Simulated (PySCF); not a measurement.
Molecule: SMILES O(C(=O)CC(F)F)[SiH3], C3H6F2O2Si.

Bonds (- single, = double, # triple, : aromatic): O1=C2, C2-C3, C3-C4, C4-F5, C4-F6, C2-O7, O7-Si8. C3 carries H9, H10; C4 carries H11; Si8 carries H12, H13, H14.

Frames of a GFN2-xTB Langevin trajectory at 300 K; GIAO PBE0/pcSseg-1 shieldings in PySCF 2.14, gas phase, non-relativistic; equivalent atoms averaged within each frame.

References, each an isolated molecule treated in the same way: 17O (σref 336.08) vs H2O; 13C (σref 186.93) and 29Si (σref 349.16) and 1H (σref 31.72) against TMS; CFCl3 for 19F (σref 170.95). The references are static minima.

Q: How do the shifts (ppm) fluctuate along the trajectory?

A: 
```
         time (fs)     O1     O7     C2     C4    C3   F5/F6    Si8   H11  H12/H13/H14  H9/H10
optimised geometry  446.8  193.2  175.2  122.2  44.8  -138.1  -37.2  6.78         4.88    2.94
               250  462.7  201.6  177.3  126.0  49.8  -126.1  -32.9  6.66         5.56    3.21
               425  471.0  175.8  179.7  126.3  44.0  -130.5  -33.3  7.72         5.31    2.98
               625  430.0  192.7  171.9  129.1  41.2  -113.7  -34.4  6.70         5.18    2.23
               800  508.5  190.2  183.9  116.9  50.0  -144.6  -31.6  7.44         5.72    3.44
              1000  440.7  194.6  169.2  120.2  54.6  -134.1  -33.0  6.56         5.55    4.10
    mean of frames  462.6  191.0  176.4  123.7  47.9  -129.8  -33.0  7.02         5.46    3.19
standard deviation   30.5    9.5    5.9    5.0   5.3    11.3    1.0  0.53         0.22    0.68
```

5 frames give an uncertainty of the mean of about the standard deviation over 2.2 at best, since frames this close in time may not be independent; classical motion lacks zero-point vibration, and the reference would need the same averaging.

Time and hardware: 6 timed runs behind this (PBE0/pcSseg-1 NMR shielding; inputs of 14 atoms) needed 37 to 61 s of wall time each (median 37 s), on one thread of Arm Neoverse N1 or Intel Xeon at 2.5 GHz. The hosts were shared with other jobs, which can slow a run.
